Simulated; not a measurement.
The numbers below are computed, except where a source is named.
Q: These are the eigenvalues of the occupied orbitals of an atom or ion with whole-number occupations (eV). Code: a radial shooting solver on a logarithmic mesh with Libxc functionals. Model: Dirac Kohn-Sham, HCTH/407, spin-unpolarised, spherical densities, point nucleus.

orbital  eigenvalue
1s1/2     -178902.8
2s1/2     -35899.60
2p1/2     -34748.69
2p3/2     -25414.72
3s1/2     -9546.592
3p1/2     -9035.583
3p3/2     -6790.692
3d3/2     -6061.984
3d5/2     -5666.713
4s1/2     -2688.802
4p1/2     -2450.228
4p3/2     -1817.055
4d3/2     -1465.573
4d5/2     -1360.778
4f5/2     -898.0041
4f7/2     -867.4916
5s1/2     -683.8511
5p1/2     -580.8627
5p3/2     -403.5454
5d3/2     -259.1632
5d5/2     -233.7844
6s1/2     -125.7578
6p1/2      -90.7805
5f5/2      -65.9810
5f7/2      -61.0130
6p3/2      -56.4975
6d3/2      -18.6649
7s1/2      -17.1873
6d5/2      -16.0068
7d3/2       -1.2211

Which element is it, and in what charge state? The configuration may be excited. Open shells, if any, fill j = l - 1/2 first.

A: Z = 109, meitnerium, charge 0: Mt in [Rn] 5f14 6d5 7s2 7d2. The list shows which subshells hold electrons but not how many an open one holds; the 1s level, -6574.6 hartree, gives Z - s = 114.7 by -(Z - s)^2/2, which with screening and relativity narrows Z to a few neighbours, and the depths of the outer levels then fix element, charge and occupations together.

Cost: the run behind this took 0.35 s on one thread (processor not recorded).
